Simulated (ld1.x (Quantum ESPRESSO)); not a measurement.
**Scattering properties, TM semilocal potential for Mg**

magnesium (Mg), norm-conserving Troullier–Martins (semilocal form), made with ld1.x (Quantum ESPRESSO) 7.5 (PBEsol, scalar-relativistic). Core [He], reference 2s2 2p6 3s1 3p0 (charge +1). Waves: 2p (bound): rc 0.70 bohr; 3d channel at 0.3 Ry: rc 0.70 bohr; 2s (bound): rc 0.85 bohr. Local part: the s channel. Core correction: none.

Occupied shells without a wave of their own: 3s. They enter only through the test configuration that unscreens the potential.

The phase is arctan(r·u′/u) with u = r·R(r), unwrapped; energies in Ry, scanned from -9 to 5 Ry. A pole is an energy at which the radial function vanishes at the test radius. The pseudo phase is shifted by a multiple of π to meet the all-electron one at the reference energy, and phase errors are pseudo minus all-electron; the curves can meet again beyond the range given. Levels narrower than the energy grid can be missing from the lists of poles.

Task: For each channel, where are the poles, and over which energies does the pseudopotential scatter like the atom?

Result:

```tsv
channel	radius (bohr)	reference energy (Ry)	poles, all-electron	poles, pseudo	unbroken range about the reference energy with phases within 0.05 rad	phase error 1 Ry above the reference energy (rad)
s	0.95	-6.52	-1.95	-2.07	the whole range	-0.001
p	0.95	-4.09	-0.55	-0.51	the whole range	+0.001
d	0.95	0.30	none	none	the whole range	+0.000
```

Phases in the s channel:

```json
{"E (Ry)": "-9.00", "all-electron": "0.355", "pseudo": "0.347"}
{"E (Ry)": "-8.52", "all-electron": "0.105", "pseudo": "0.097"}
{"E (Ry)": "-8.04", "all-electron": "-0.192", "pseudo": "-0.197"}
{"E (Ry)": "-7.56", "all-electron": "-0.493", "pseudo": "-0.495"}
{"E (Ry)": "-7.08", "all-electron": "-0.751", "pseudo": "-0.752"}
{"E (Ry)": "-6.60", "all-electron": "-0.951", "pseudo": "-0.951"}
{"E (Ry)": "-6.12", "all-electron": "-1.100", "pseudo": "-1.100"}
{"E (Ry)": "-5.64", "all-electron": "-1.211", "pseudo": "-1.212"}
{"E (Ry)": "-5.16", "all-electron": "-1.296", "pseudo": "-1.297"}
{"E (Ry)": "-4.68", "all-electron": "-1.363", "pseudo": "-1.364"}
{"E (Ry)": "-4.20", "all-electron": "-1.416", "pseudo": "-1.418"}
{"E (Ry)": "-3.72", "all-electron": "-1.459", "pseudo": "-1.462"}
{"E (Ry)": "-3.24", "all-electron": "-1.496", "pseudo": "-1.500"}
{"E (Ry)": "-2.76", "all-electron": "-1.527", "pseudo": "-1.532"}
{"E (Ry)": "-2.28", "all-electron": "-1.554", "pseudo": "-1.560"}
{"E (Ry)": "-1.80", "all-electron": "-1.578", "pseudo": "-1.584"}
{"E (Ry)": "-1.32", "all-electron": "-1.599", "pseudo": "-1.607"}
{"E (Ry)": "-0.84", "all-electron": "-1.619", "pseudo": "-1.627"}
{"E (Ry)": "-0.36", "all-electron": "-1.637", "pseudo": "-1.646"}
{"E (Ry)": "0.12", "all-electron": "-1.653", "pseudo": "-1.664"}
{"E (Ry)": "0.60", "all-electron": "-1.669", "pseudo": "-1.681"}
{"E (Ry)": "1.08", "all-electron": "-1.684", "pseudo": "-1.697"}
{"E (Ry)": "1.56", "all-electron": "-1.698", "pseudo": "-1.712"}
{"E (Ry)": "2.04", "all-electron": "-1.712", "pseudo": "-1.728"}
{"E (Ry)": "2.52", "all-electron": "-1.726", "pseudo": "-1.743"}
{"E (Ry)": "3.00", "all-electron": "-1.739", "pseudo": "-1.758"}
{"E (Ry)": "3.48", "all-electron": "-1.752", "pseudo": "-1.774"}
{"E (Ry)": "3.96", "all-electron": "-1.765", "pseudo": "-1.790"}
{"E (Ry)": "4.44", "all-electron": "-1.779", "pseudo": "-1.806"}
{"E (Ry)": "4.92", "all-electron": "-1.792", "pseudo": "-1.823"}
```

Time and hardware: the calculation behind this took 0.91 s of wall time on one thread (processor not recorded).
